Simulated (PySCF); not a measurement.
Stepwise substitution at one centre (In C2H5-I). Gas-phase values, no solvent. One relaxed conformer stands for each flexible species; it need not be the lowest. Strings in code marks are SMILES.

The S1–T1 gap (TDA) from two functionals at the same geometries (CAM-B3LYP-D3(BJ)/def2-SVP), both in PySCF: PBE-D3(BJ)/def2-TZVP and CAM-B3LYP-D3(BJ)/def2-TZVP. Excitations are Tamm–Dancoff values on a coarser integration grid, without spin–orbit coupling, which in the iodides can be as large as these gaps and mixes singlets with triplets. The basis has no diffuse functions, so Rydberg states are missing or too high.

```json
[
 {"species": "0 of 3 C2H5 replaced by I", "PBE-D3(BJ)/def2-TZVP (eV)": "0.20", "CAM-B3LYP-D3(BJ)/def2-TZVP (eV)": "0.23"},
 {"species": "1 of 3 C2H5 replaced by I (`C[CH2][In]([I])[CH2]C` (C–C–In–I torsion 0°, I–In–C–C torsion 178°))", "PBE-D3(BJ)/def2-TZVP (eV)": "0.10", "CAM-B3LYP-D3(BJ)/def2-TZVP (eV)": "0.17"},
 {"species": "3 of 3 C2H5 replaced by I (`[I][In]([I])[I]`)", "PBE-D3(BJ)/def2-TZVP (eV)": "0.26", "CAM-B3LYP-D3(BJ)/def2-TZVP (eV)": "0.34"}
]
```

Over these rows, drawn at random from the members with no instability flagged (it was tested for open shells, ions and some series alone), PBE minus CAM-B3LYP-D3(BJ): mean -0.06 eV, from -0.08 eV to -0.04 eV.
